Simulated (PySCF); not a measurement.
Results of a calculation; reference values are marked as such.
C2H9Ge2O

The system: C2H9Ge2O, a small molecule (built as: Ge site whose three back bonds go to CH3, GeH3, OH; end group CH2); neutral, doublet. The structure, one conformer, was relaxed in the gas phase by PBE0-D3(BJ)/def2-SVP. No frequency run checks that it is a minimum.

SMILES: [CH2][Ge]([CH3])([OH])[GeH3]

Coordinates in Å:
```
Ge1    -0.211    0.294   -0.063
C2     -1.188   -1.190   -0.873
Ge3     2.176   -0.152    0.076
O4     -0.276    1.740   -1.127
C5     -0.979    0.729    1.645
H6     -1.114   -2.083   -0.233
H7     -0.765   -1.432   -1.859
H8     -2.251   -0.937   -0.996
H9      2.650   -0.228    1.540
H10     2.512   -1.498   -0.599
H11     2.960    0.964   -0.637
H12    -1.176    2.075   -1.217
H13    -1.540   -0.001    2.239
H14    -0.810    1.699    2.125
```

EPR values by unrestricted B3LYP, IGLO-III on C O, def2-TZVP-core on Ge, pcH-1 on H (-core: s and p functions uncontracted, three tight s functions added).

(1) Predict g and the largest hyperfine couplings. Where does the spin sit?

(2) How do the isotropic couplings move with BHandHLYP?

Answers

(1) g = 1.9992, 2.0023, 2.0036. The spin sits on C5 (106 %, bonded to 1 Ge + 2 H) by Mulliken populations.
```tsv
atom	isotope	isotropic (MHz)	dipolar, principal values (MHz)
C5	13C	83.2	-74.5, -73.4, 147.9
H13	1H	-57.7	-36.1, -0.6, 36.7
H14	1H	-56.9	-36.0, -0.8, 36.8
Ge3	73Ge	-20.7	-3.9, 1.8, 2.2
Ge1	73Ge	18.6	-1.4, 0.0, 1.4
H11	1H	13.9	-1.1, -0.4, 1.5
```

(2) C5 83.2 to 106.2 MHz, H13 -57.7 to -67.5 MHz, H14 -56.9 to -66.5 MHz, Ge3 -20.7 to -19.2 MHz.

Hyperfine couplings lack scalar relativity, which matters from Cu on.

Of two timed runs behind this (inputs of 14 atoms), the shorter took 7.7 min of wall time and the longer 7.8 min, on one thread of Arm Neoverse V1. The hosts were shared with other jobs, which can slow a run.
